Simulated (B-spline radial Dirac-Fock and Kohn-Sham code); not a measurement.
Magnetic form factor of the 6d shell of Th²⁺

System: Th²⁺ in the configuration [Rn] 5f1 6d1.

The run's input, task.json:

```json
{"items": [{
  "Z": 90,
  "q": 2,
  "cfg": [[1, 0, 2], [2, 0, 2], [2, 1, 6], [3, 0, 2], [3, 1, 6], [3, 2, 10], [4, 0, 2], [4, 1, 6], [4, 2, 10], [4, 3, 14], [5, 0, 2], [5, 1, 6], [5, 2, 10], [5, 3, 1], [6, 0, 2], [6, 1, 6], [6, 2, 1]],
  "A": 232,
  "rrms": 5.7848,
  "do": ["scatter"],
  "s": [0.0, 0.05, 0.1, 0.15, 0.2, 0.25, 0.3, 0.35, 0.4, 0.45, 0.5, 0.6, 0.7, 0.8, 0.9, 1.0, 1.1, 1.2, 1.4, 1.6, 1.8, 2.0, 2.5, 3.0, 3.5, 4.0, 5.0, 6.0],
  "pz": [0, 0.1, 0.2, 0.3, 0.4, 0.5, 0.6, 0.8, 1.0, 1.2, 1.4, 1.6, 1.8, 2.0, 2.5, 3.0, 4.0, 5.0, 7.0, 10.0, 15.0, 20.0, 30.0, 40.0, 60.0, 100.0],
  "hv_scatter": [5000, 8047.8, 10000, 17479.3, 20000, 200000, 500000, 1000000]
}]}
```

Command: `python xray_run.py task.json out`

These are calculated numbers from an atomic code on a B-spline grid; the model is configuration-average Dirac-Fock orbitals. ⟨j_K⟩ is the integral of the 6d radial density with the spherical Bessel function j_K(4πsr), s = sin θ/λ.

```
s (Å⁻¹)     ⟨j0⟩     ⟨j2⟩     ⟨j4⟩
      0   1.0000   0.0000   0.0000
   0.05   0.8343   0.0639   0.0017
    0.1   0.4765   0.1798   0.0201
   0.15   0.1646   0.2333   0.0615
    0.2   0.0016   0.2027   0.1027
   0.25  -0.0433   0.1335   0.1210
    0.3  -0.0329   0.0682   0.1140
   0.35  -0.0095   0.0240   0.0919
    0.4   0.0092   0.0009   0.0653
   0.45   0.0190  -0.0074   0.0413
    0.5   0.0213  -0.0073   0.0228
    0.6   0.0143   0.0016   0.0025
    0.7   0.0046   0.0087  -0.0023
    0.8  -0.0012   0.0105  -0.0004
    0.9  -0.0028   0.0087   0.0030
      1  -0.0020   0.0056   0.0054
    1.1  -0.0003   0.0027   0.0062
    1.2   0.0014   0.0006   0.0059
    1.4   0.0030  -0.0008   0.0035
    1.6   0.0026  -0.0002   0.0012
```

Radial moments of the shell: ⟨r²⟩ = 9.781, ⟨r⁴⟩ = 151.6, ⟨r⁶⟩ = 3485 in powers of bohr.
